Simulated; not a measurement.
All-electron atom: Nb+ in [Kr] 4d3.5 5d0.5 (fractional occupations, a model configuration). Calculated with a radial shooting solver on a logarithmic mesh with Libxc functionals: scalar-relativistic Kohn-Sham, PBE, spin-polarised, spherical densities, point nucleus; open shells are filled with parallel spins first (spin-orbit coupling, left out, can overturn this in heavy ions).

Normalised radial functions P(r) = r R(r), r in bohr:

```
   r/bohr * 4p down, o 4d down, + 5d up (the largest magnitude, 0.991, reaches the edge; | marks zero, & curves that meet)
 0.001667                             &
 0.002278                             &
 0.003112                             &
 0.004251                             &
 0.005808                             &
 0.007934                             &
  0.01084                             &*
  0.01481                             &*
  0.02023                             & *
  0.02764                             &   *
  0.03806                             &    *
    0.052                             +o     *
  0.07104                             + o      *
  0.09705                             |+ o    *
   0.1326                             |+   &
   0.1811                          *  | +    o
   0.2474                  *          | +      o
    0.338               *             | +      o
   0.4618                      *      |+  o
   0.6309                         o  +|       *
   0.8619                o         +  |                      *
    1.178          o             +    |                          *
    1.609         o               +   |                   *
    2.198            o              + |         *
    3.002                  o          |  &
    4.102                        o    |*      +
    5.604                           o *          +
    7.656                             &          +
    10.46                             &     +
    14.29                             & +
    19.52                             &
```

4p down: eigenvalue -42.576 eV, 2 radial nodes at r = 0.165, 0.543 bohr, <r> = 1.29 bohr, 90 % of the charge inside 1.92 bohr. 4d down (empty): eigenvalue -10.232 eV, 1 radial node at r = 0.552 bohr, <r> = 1.95 bohr, 90 % of the charge inside 3.12 bohr. 5d up: eigenvalue -3.336 eV, 2 radial nodes at r = 0.547, 2.51 bohr, <r> = 7.15 bohr, 90 % of the charge inside 10.4 bohr.

The run behind this needed 0.34 s (wall time) on one thread (processor not recorded).
